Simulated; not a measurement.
Reactions of FH₃OSiZn (`[F][Zn][O][SiH3]`).

Isolated molecules relaxed with PBE0-D4/def2-TZVP; ΔE leaves out vibrations. CBS: MP2 limit from def2 TZ/QZ plus the TZ coupled-cluster correction, frozen cores. This one scheme is used for every species. Functionals use def2-TZVPP. Elements past krypton have def2 core potentials. For Te outer-core shells are correlated without core-valence functions, which leaves a few kJ/mol of doubt a bond. Scalar relativity is left out up to krypton. Each species was taken in one conformer, which may not be the lowest.

```
                                                                 reaction  B2PLYP (kJ/mol)  ωB97M-V (kJ/mol)  CCSD(T)/CBS(def2) (kJ/mol)
                   `[F][Zn][O][SiH3]` + CH₃OH → `C[O][Zn][O][SiH3]` + H–F               39                41                          37
        `[F][Zn][O][SiH3]` + `ClC[TeH]` → `[SiH3][O][Zn][Cl]` + `FC[TeH]`              -47               -51                         -43
`[F][Zn][O][SiH3]` + `O[Si]O[SiH3]` → `[SiH3][O][Zn][O][SiH3]` + `O[Si]F`              -19               -19                         -18
                                   `[F][Zn][O][SiH3]` → `F[SiH2][O][ZnH]`             -114              -120                        -108
                   `[F][Zn][O][SiH3]` + CH₃OH → `C[O][Zn][F]` + `O[SiH3]`               28                29                          32
                `[F][Zn][O][SiH3]` + `CNC` → `C[N](C)[Zn][O][SiH3]` + H–F               63                62                          59
              `[F][Zn][O][SiH3]` + `NCCS` → `N[CH2][Zn][F]` + `[SiH3]OCS`              130               126                         141
        `[F][Zn][O][SiH3]` + `C=C(F)BC` → `C=C(F)B[SiH3]` + `C[O][Zn][F]`              236               237                         238
                     `[F][Zn][O][SiH3]` + HCl → `[F][Zn][Cl]` + `O[SiH3]`              -70               -76                         -73
   `[F][Zn][O][SiH3]` + `O[SiH]1BO1` → `[OH][Zn][O][SiH3]` + `F[SiH]1BO1`              -10                -8                          -8
```

Largest T1 diagnostic: 0.017, for `C[O][Zn][F]`.

Wall times of runs on species here (2 to 15 atoms): PBE0-D4/def2-TZVPP single point (25 runs), 0.15 to 9.6 s each on 2 to 4 threads, plus one NVIDIA H100 GPU for 3 of the runs; PBE0-D4/def2-TZVP vibrational analysis (23 runs), 1.2 s to 2.9 min each on 2 to 4 threads, plus one NVIDIA H100 GPU for 3 of the runs. They ran on various AMD EPYC, Arm Neoverse and Intel Xeon processors (where recorded). Some hosts and some GPUs were shared with other jobs. The program was a development build.
